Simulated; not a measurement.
Values are calculated unless marked as measured or tabulated.
Problem. These are the eigenvalues of the occupied orbitals of an atom or ion with whole-number occupations (eV). Level of theory: scalar-relativistic Kohn-Sham, PBE, spin-unpolarised, spherical densities, point nucleus (a radial shooting solver on a logarithmic mesh with Libxc functionals).

orbital  eigenvalue
1s        -144019.9
2s        -31377.57
2p        -26163.58
3s        -11246.85
3p        -9803.147
3d        -8757.794
4s        -5593.035

Which element is it, and in what charge state? The configuration may be excited.

Solution. Z = 99, einsteinium, charge +69: Es69+ in [Ar] 3d10 4s2. The list shows which subshells hold electrons but not how many an open one holds; the 1s level, -5292.6 hartree, gives Z - s = 102.9 by -(Z - s)^2/2, which with screening and relativity narrows Z to a few neighbours, and the depths of the outer levels then fix element, charge and occupations together.

The calculation behind this took 0.09 s on one thread (processor not recorded).
